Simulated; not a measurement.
Which method gave which barrier?

Saddle point of CH11NOSi, closed shell (CH₆Si ([CH3][SiH3]) + H₂O + NH₃ → CH₆OSi ([CH3][SiH2][OH]) + NH₃ + H₂; bonds formed: Si1–O7, H2–H8, H6–N9; bonds broken: Si1–H2, H6–O7, H8–N9), PBE0-D4/def2-TZVP structure:

```xyz
15
angstrom
Si 0.1616 0.0335 -1.0787
H 0.4600 -0.9410 0.2070
H 0.0147 -1.1766 -1.9584
H -0.4100 1.0527 -2.0999
C 1.9096 0.7441 -0.9910
H -1.4587 -0.0819 1.1233
O -1.1869 0.5929 -0.0217
H -0.3610 -1.2012 1.4288
N -1.2362 -0.8731 1.9273
H 1.9266 1.5541 -0.2533
H 2.6398 -0.0046 -0.6746
H 2.2095 1.1723 -1.9509
H -1.7224 1.2361 -0.4958
H -1.9245 -1.6130 1.9961
H -1.0221 -0.4942 2.8418
```

Basis: def2-TZVPP, with def2-QZVPP for the basis limit; cores frozen in the correlated methods. Extrapolation: Hartree–Fock as exp(−7.88 √X), correlation as X^−2.97. Four methods, as single points on the PBE0-D4 structures, gave these electronic barriers from the start structure: 100.7, 111.6, 138.2, 190.7 kJ/mol.

Q: The methods were, in alphabetical order, BHLYP-D4, HF, PBE-D4, PBE0-D4. Which gave which? (Judge from chemistry; the calculation decides.)

A: By the calculation: PBE-D4 100.7; PBE0-D4 111.6; BHLYP-D4 138.2; HF 190.7 kJ/mol. For comparison, CCSD(T) at an estimated basis limit (MP2 extrapolated from triple and quadruple zeta, plus CCSD(T) − MP2 in triple zeta) gives 131.6 kJ/mol.

T1 diagnostic: at most 0.011.

Labels in which every atom is bracketed show which atoms are joined, not bond orders.

For scale, one of the runs: CCSD(T)/def2-TZVPP, 289 basis functions, launched by `dft run in.yaml --threads 8 --pin off --events-out ev --progress --plain --max-ram 19148MiB`. Time: 2.4 min of wall clock on 8 CPU threads of an Arm Neoverse V1; the host was shared. Peak host memory: 9.1 GiB.
